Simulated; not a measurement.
`C[CH2][In]([OH])[F]` + H₂ → `[CH3][In]([OH])[F]` + CH₄ at 500 K and 1 bar (hydrogenolysis of a C–C bond).

Program: an electronic-structure code. Geometries: PBE0-D4/def2-TZVP. ΔE: electronic, gas phase. CCSD(T)/CBS is the MP2 limit (def2-TZVPP, def2-QZVPP) plus CCSD(T) − MP2 in def2-TZVPP, frozen cores. This one scheme is used for every species. def2 core potentials past Kr. For In outer-core shells are correlated without core-valence functions, which leaves a few kJ/mol of doubt a bond. One conformer a species, not always the lowest.

| species | CCSD(T)/CBS energy (Eh) | H − E (kJ/mol) | S (J/(mol·K)) |
| --- | --- | --- | --- |
| `C[CH2][In]([OH])[F]` | -444.54921 | 260.1 | 460.6 |
| H₂ | -1.17544 | 41.0 | 145.5 |
| `[CH3][In]([OH])[F]` | -405.29320 | 175.3 | 421.8 |
| CH₄ | -40.46206 | 135.6 | 206.8 |

H − E and S are ideal-gas, rigid-rotor, harmonic terms from PBE0-D4/def2-TZVP, for one conformer and one mirror image of each species. For small species the MP2-based limit differs from directly extrapolated CCSD(T) by up to some mEh (0.8 for H₂); such offsets cancel only in part. 1 Eh = 2625.50 kJ/mol, R = 8.31446 J/(mol·K).

Problem. By hand: ΔE, ΔH, ΔS and ΔG.

Solution. ΔE = (-405.29320) + (-40.46206) − (-444.54921) − (-1.17544) = -0.03061 Eh = -80.4 kJ/mol. Δ(H − E) = 175.3 + 135.6 − 260.1 − 41.0 = 9.8, so ΔH = -70.6 kJ/mol. ΔS = 421.8 + 206.8 − 460.6 − 145.5 = 22.5 J/(mol·K). ΔG = -70.6 − 500 × (22.5)/1000 = -81.8 kJ/mol.

Problem. By hand: the equilibrium constant, and the temperature at which ΔG would vanish if ΔH and ΔS stayed fixed.

Solution. log₁₀ K = −ΔG/(RT ln 10) = 8.5. ΔH and −TΔS have one sign here, so there is no such temperature.

ΔH outweighs TΔS. A doubt of 5 kJ/mol in ΔE shifts log₁₀ K by 0.5 here. Other conformers and mirror images would add mixing entropy, several J/(mol·K) or more a flexible species. Modes under 60 cm⁻¹, often nearly free rotors, make the harmonic entropy too high. These are equilibria of isolated gas molecules and say nothing of rates. Largest T1 diagnostic: 0.016 (customary marks: 0.02 for closed shells, 0.045 for open ones).

Wall-clock times of runs on species here (2 to 11 atoms): PBE0-D4/def2-TZVPP single point (4 runs), 0.05 to 3.2 s each on 2 to 4 threads; CCSD(T)/def2-QZVPP single point (2 runs), 0.15 to 4.8 s each on 2 threads; PBE0-D4/def2-TZVP relaxation (4 runs), 0.15 s to 2.2 min each on 2 to 4 threads; MP2/def2-QZVPP single point (2 runs), 18 to 24 s each on 2 to 4 threads; PBE0-D4/def2-TZVP vibrational analysis (4 runs), 0.15 s to 2.9 min each on 2 to 4 threads; CCSD(T)/def2-TZVPP single point (4 runs), 0.1 s to 5.6 min each on 2 to 4 threads. The processor was Arm Neoverse V2 (where recorded). Some hosts were shared, and the program was a development build.
